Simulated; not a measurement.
Reactions of `[F][Zn][CH2]S`.

Calculated with an electronic-structure code (gas phase, PBE0-D4/def2-TZVP geometries, no zero-point term in ΔE). CCSD(T)/CBS adds triple-zeta CCSD(T) − MP2 to the extrapolated MP2 energy (def2 sets, frozen cores). This one scheme is used for every species. For Ge outer-core shells are correlated without core-valence functions, which leaves a few kJ/mol of doubt a bond. Scalar relativity is left out up to krypton. One conformer a species, not always the lowest.

| reaction | CCSD/CBS(def2) (kcal/mol) |
| --- | --- |
| `[F][Zn][CH2]S` + `C[CH2][GeH2][Cl]` → `[CH3][Zn][CH2]S` + `F[CH2][GeH2][Cl]` | 41.7 |
| `[F][Zn][CH2]S` + `O[SiH](F)[SiH3]` → `S[CH2][ZnH]` + `O[Si](F)(F)[SiH3]` | -18.3 |
| `[F][Zn][CH2]S` → `C[S][Zn][F]` | -23.1 |
| `[F][Zn][CH2]S` + `C=C(F)Cl` → `[F][Zn][Cl]` + `C=C(F)CS` | -45.1 |
| `[F][Zn][CH2]S` + `NCN[SiH3]` → `N[CH2][Zn][F]` + `[SiH3]NCS` | 7.0 |
| `[F][Zn][CH2]S` + tert-butanol → `CC(C)(C)[O][Zn][F]` + CH₃SH | -10.4 |
| `[F][Zn][CH2]S` + `C=C=N` → `C=C=NCS` + `[F][ZnH]` | 9.7 |
| `[F][Zn][CH2]S` + CH₄ → `[CH3][Zn][CH2]S` + H–F | 25.0 |
| `[F][Zn][CH2]S` + `CCF` → `FCCCS` + `[F][ZnH]` | 3.6 |
| `[F][Zn][CH2]S` + CH₃OH → `C[O][Zn][F]` + CH₃SH | -8.6 |

(1) Give the CCSD(T)/CBS values in the same order. (Estimate.)

Largest T1 diagnostic: 0.018, for `[F][ZnH]`.

Results:

(1) The program gave: 41.2, -18.3, -22.6, -43.5, 6.8, -10.3, 9.6, 24.1, 3.6, -8.1 kcal/mol.

Wall times of runs on species here: PBE0-D4/def2-TZVP vibrational analysis (18 runs), 1.2 s to 5 min each. They ran on 2 to 4 threads of various AMD EPYC, Arm Neoverse and Intel Xeon processors (where recorded), plus one NVIDIA H100 GPU for 2 of the runs. Some shared hosts and GPUs; development build.
